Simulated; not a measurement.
All-electron atom: the curium ion Cm2+ in [Rn] 5f7 7p1 (not the ground configuration). Calculated with a radial shooting solver on a logarithmic mesh with Libxc functionals: scalar-relativistic Kohn-Sham, PBE, spin-polarised, spherical densities, finite nucleus; open shells are filled with parallel spins first (spin-orbit coupling, left out, can overturn this in heavy ions); Fermi nuclear charge, rms radius 5.8153 fm.

Normalised radial functions P(r) = r R(r), r in bohr:

| r | 5d down | 6p up |
|---|---|---|
| 0.000522 | 0.0000 | 0.0009 |
| 0.0008436 | 0.0000 | 0.0020 |
| 0.001363 | 0.0001 | 0.0043 |
| 0.002221 | 0.0003 | 0.0093 |
| 0.003589 | 0.0010 | 0.0195 |
| 0.005801 | 0.0034 | 0.0395 |
| 0.009374 | 0.0115 | 0.0754 |
| 0.01515 | 0.0370 | 0.1282 |
| 0.02468 | 0.1101 | 0.1738 |
| 0.03988 | 0.2696 | 0.1316 |
| 0.06446 | 0.4823 | -0.0716 |
| 0.1042 | 0.4376 | -0.2406 |
| 0.1683 | -0.2393 | 0.0553 |
| 0.272 | -0.7289 | 0.3205 |
| 0.4432 | 0.3369 | -0.3095 |
| 0.7162 | 1.3092 | -0.2727 |
| 1.157 | 0.7134 | 0.7474 |
| 1.871 | 0.1141 | 0.7861 |
| 3.023 | 0.0040 | 0.2213 |
| 4.924 | 0.0000 | 0.0147 |
| 7.958 | 0.0000 | 0.0001 |
| 12.86 | 0.0000 | 0.0000 |

5d down: eigenvalue -135.30 eV, 2 radial nodes at r = 0.147, 0.398 bohr, <r> = 0.803 bohr, 90 % of the charge inside 1.17 bohr. 6p up: eigenvalue -43.848 eV, 4 radial nodes at r = 0.0562, 0.159, 0.365, 0.817 bohr, <r> = 1.65 bohr, 90 % of the charge inside 2.36 bohr.

The calculation behind this took 0.27 s (wall time) on one thread (processor not recorded).
